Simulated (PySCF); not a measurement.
## BAsH4S2O3

The system: BAsH4S2O3, a molecule; neutral, singlet. The structure, one conformer, was relaxed in the gas phase by PBE0-D3(BJ)/def2-SVP. No frequency run checks that it is a minimum.

SMILES: OB(O)O[As](S)S

```
atom   x (Å)   y (Å)   z (Å)
  S1  -2.852  -0.196   0.451
 As2  -1.033  -0.097  -0.856
  S3  -0.603  -2.261  -1.263
  O4   0.010   0.144   0.580
  B5   1.269   0.704   0.515
  O6   2.034   0.605   1.628
  O7   1.774   1.339  -0.587
  H8  -3.688  -0.314  -0.607
  H9  -0.852  -2.660   0.005
 H10   2.884   1.037   1.503
 H11   1.163   1.428  -1.325
```

Shieldings: GIAO PBE0/pcSseg-1. Shifts are against computed references at the same level: H TMS (σ 31.27 ppm). Core levels by delta-SCF with SCAN, pcX-2 on the ionised atom and pcseg-1 elsewhere, spin-free X2C (2p3/2 is the spin-free 2p value less a third of a first-order spin-orbit splitting); from the vacuum level, for chosen atoms.

**Question.** Give the NMR and core-level values of the distinct atoms.

**Answer.** 
```json
{"atoms": "S1", "bonded to": "1 As + 1 H", "σ (ppm)": "501.7", "δ (ppm)": "-", "core level (eV)": "2p3/2 169.49"}
{"atoms": "As2", "bonded to": "1 O + 2 S", "σ (ppm)": "782.5", "δ (ppm)": "-", "core level (eV)": "-"}
{"atoms": "S3", "bonded to": "1 As + 1 H", "σ (ppm)": "420.1", "δ (ppm)": "-", "core level (eV)": "2p3/2 169.30"}
{"atoms": "O4", "bonded to": "1 As + 1 B", "σ (ppm)": "184.5", "δ (ppm)": "-", "core level (eV)": "1s 538.01"}
{"atoms": "B5", "bonded to": "3 O", "σ (ppm)": "82.5", "δ (ppm)": "-", "core level (eV)": "1s 198.26"}
{"atoms": "O6", "bonded to": "1 B + 1 H", "σ (ppm)": "244.4", "δ (ppm)": "-", "core level (eV)": "1s 539.05"}
{"atoms": "O7", "bonded to": "1 B + 1 H", "σ (ppm)": "242.5", "δ (ppm)": "-", "core level (eV)": "-"}
{"atoms": "H8", "bonded to": "1 S", "σ (ppm)": "29.52", "δ (ppm)": "1.75", "core level (eV)": "-"}
{"atoms": "H9", "bonded to": "1 S", "σ (ppm)": "27.84", "δ (ppm)": "3.43", "core level (eV)": "-"}
{"atoms": "H10", "bonded to": "1 O", "σ (ppm)": "28.12", "δ (ppm)": "3.14", "core level (eV)": "-"}
{"atoms": "H11", "bonded to": "1 O", "σ (ppm)": "28.37", "δ (ppm)": "2.89", "core level (eV)": "-"}
```

Values are those of this one static structure; atoms that internal rotation interchanges would show their mean in an NMR spectrum.

**Question.** Which of O4, O6 holds its core electrons tightest, and by how much against the loosest?

**Answer.** O6 (bonded to 1 B + 1 H), by 1.04 eV over O4 (bonded to 1 As + 1 B).

**Question.** By CAM-B3LYP/def2-SVPD (TDDFT singlets, Tamm-Dancoff triplets, ionisation by delta-SCF), where does absorption start, and what does vertical ionisation take?

**Answer.** The lowest singlet lies at 4.61 eV (f 0.021), the strongest of the first 6 at 6.03 eV (f 0.068), the lowest triplet at 3.99 eV; vertical ionisation takes 9.47 eV.

Shieldings and excitations lack spin-orbit coupling, which matters at and next to atoms heavier than Zn.

Run times: 3 timed runs behind this (inputs of 11 atoms) took 27 s to 3.6 min of wall time each, on one thread of Arm Neoverse V1. Among them: PBE0/pcSseg-1 NMR shielding, 27 s; TDDFT CAM-B3LYP/def2-SVPD, 3.6 min. This isn't a like-for-like benchmark. The hosts were shared with other jobs, which can slow a run.
